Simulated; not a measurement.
Results of a calculation; reference values are marked as such.
Er2+, configuration [Xe] 4f12. Code: a radial shooting solver on a logarithmic mesh with Libxc functionals. Model: Dirac Kohn-Sham, PBE, spin-unpolarised, spherical densities, finite nucleus; open shells fill j = l - 1/2 first; Fermi nuclear charge, rms radius 5.2516 fm.

Unscreened Slater integrals over Kohn-Sham orbitals (hartree). Large and small components are both included. Empty in this configuration: 6s1/2.

integral            value
F0(4f7/2,4f7/2)    1.1441
F2(4f7/2,4f7/2)   0.52604
F4(4f7/2,4f7/2)   0.32682
F6(4f7/2,4f7/2)   0.23425
F0(4f7/2,4f5/2)    1.1559
F2(4f7/2,4f5/2)   0.53235
F4(4f7/2,4f5/2)   0.33090
G2(4f7/2,4f5/2)   0.53095
G4(4f7/2,4f5/2)   0.33007
G6(4f7/2,4f5/2)   0.23663
F0(4f7/2,5p3/2)   0.71116
F2(4f7/2,5p3/2)   0.23903
G2(4f7/2,5p3/2)   0.13005
G4(4f7/2,5p3/2)  0.098169
F0(4f7/2,5p1/2)   0.75441
G4(4f7/2,5p1/2)   0.11457
F0(4f7/2,6s1/2)   0.35278
G3(4f7/2,6s1/2)  0.015245
F0(4f5/2,4f5/2)    1.1680
F2(4f5/2,4f5/2)   0.53890
F4(4f5/2,4f5/2)   0.33515
F0(4f5/2,5p3/2)   0.71433
F2(4f5/2,5p3/2)   0.23687
G2(4f5/2,5p3/2)   0.12615
G4(4f5/2,5p3/2)  0.095712
F0(4f5/2,5p1/2)   0.75812
G2(4f5/2,5p1/2)   0.14936
F0(4f5/2,6s1/2)   0.35332
G3(4f5/2,6s1/2)  0.014645
F0(5p3/2,5p3/2)   0.59322
F2(5p3/2,5p3/2)   0.31813
F0(5p3/2,5p1/2)   0.61418
G2(5p3/2,5p1/2)   0.32495
F0(5p3/2,6s1/2)   0.33393
G1(5p3/2,6s1/2)  0.031750
F0(5p1/2,5p1/2)   0.63823
F0(5p1/2,6s1/2)   0.33691
G1(5p1/2,6s1/2)  0.025729
F0(6s1/2,6s1/2)   0.27222

The calculation behind this took 0.24 s of wall time on one thread (processor not recorded).
